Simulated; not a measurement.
Basis-set extrapolation for C₂H₆FNOSi (PBE0-D4/def2-TZVP geometry, frozen core). Multiplicity 1, RHF reference.

|  | def2-TZVPP | def2-QZVPP |
| --- | --- | --- |
| HF | -597.096742 | -597.120377 |
| MP2 correlation | -1.137572 | -1.226378 |
| CCSD(T) correlation | -1.219998 | not run |

Energies in hartree. Use E(X) = E(∞) + A·exp(−7.88·√X) for Hartree–Fock and E(X) = E(∞) + B·X^(−2.97) for correlation, with X = 3 and 4, and add CCSD(T) minus MP2 of the smaller set to the MP2 limit.

Problem. What is the CCSD(T) energy at the basis-set limit?

Solution. HF limit: -597.120377 + (-0.023635) × 0.13774 = -597.12363. MP2 limit: -1.226378 + (-0.088806) × 0.74074 = -1.29216. Higher-order term: -1.219998 − (-1.137572) = -0.08243. Total: -598.49822 hartree, 113.9 kcal/mol below CCSD(T)/def2-TZVPP.

Wall-clock times of runs on this molecule (12 atoms): PBE0-D4/def2-TZVPP single point, 3.6 s; CCSD(T)/def2-TZVPP single point, 5.9 min. They ran on 4 threads of Arm Neoverse V2. The hosts were shared with other jobs. The program was a development build.
